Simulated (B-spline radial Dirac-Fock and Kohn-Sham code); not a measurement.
# Core and valence levels of Fm⁹²⁺

System: fermium as Fm⁹²⁺ in the configuration [He] 2s2 2p4; nuclear rms radius 5.8852 fm (A = 257).

Level of theory: Dirac-Fock energy differences between relaxed states, corrected for Breit and QED terms; a B-spline atomic structure program. Correlation energy is missing from these numbers. Energies are counted from the vacuum level.

All terms are in eV, carry their sign (relaxation lowers the binding energy) and add up to the binding energy; ⟨r⟩ is the mean radius of the orbital in the initial state.

```tsv
subshell	−ε (Koopmans)	relaxation	Gaunt	retardation	QED	binding energy	⟨r⟩ (bohr)
K	154560.5	-23.46	-612.00	40.89	-349.63	153616.3	0.012
L1	38170.7	-2.54	-76.41	5.52	-64.57	38032.7	0.048
L2,3	33456.7	-2.82	-90.18	17.85	-10.29	33371.3	0.049
```

For the deepest level, K (1s), the Breit terms make up -0.372 % of the binding energy, QED -0.228 % and orbital relaxation -0.015 %.

Going to the tabulated ground configuration of the next ion removes an electron from L2,3 (2p), computed at 33371.3 eV. NIST lists 31300 ± 400 eV as the ionisation energy of this species (theoretical), -2071.26 eV from the computed value. Where a p, d or f shell is open in either ion the computed value averages over both j values and all terms, while the table refers to the lowest levels; that difference holds spin-orbit splitting (largest in heavy or highly charged ions), term energies where several electrons share open shells, and correlation, and it can reach 10 % or more.
